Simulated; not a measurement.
Cu(CNMe)F (C2H3CuFN), relaxed as a singlet with RKS PBE-D4/def2-SVP, starting from the GFN2-xTB geometry. Force threshold 0.02 eV/Å.

Start:

```xyz
8

Cu    1.0610   -1.5732   -1.8864
C     0.3607   -0.5352   -0.6373
N    -0.1074    0.1501    0.1805
C    -0.6520    0.9676    1.1606
H    -0.7906    0.3927    2.0779
H    -1.6168    1.3489    0.8210
H     0.0223    1.8038    1.3530
F     1.7228   -2.5548   -3.0693
```

```tsv
step	energy (eV)	largest force component (eV/Å)	SCF passes
1	-50946.0562	2.156	29
2	-50946.1583	1.173	34
3	-50946.1864	0.151	33
4	-50946.1870	0.013	34
```

Force components are those of the run's own axes.

End:

Cartesian coordinates in Å:
```
Cu 1.0709 -1.5880 -1.9042
C 0.3671 -0.5458 -0.6524
N -0.1069 0.1505 0.1800
C -0.6599 0.9791 1.1746
H -0.8072 0.4091 2.1151
H -1.6424 1.3758 0.8454
H 0.0141 1.8356 1.3831
F 1.7643 -2.6162 -3.1415
```

By distances, no bond broke or formed. The bond that changes most is Cu1–F8, from 1.67 to 1.75 Å (atoms count from 1).

No frequencies were taken in this run, so the end may be a saddle point.

It took 4.9 s on 4 threads of Arm Neoverse V1 on a shared host.
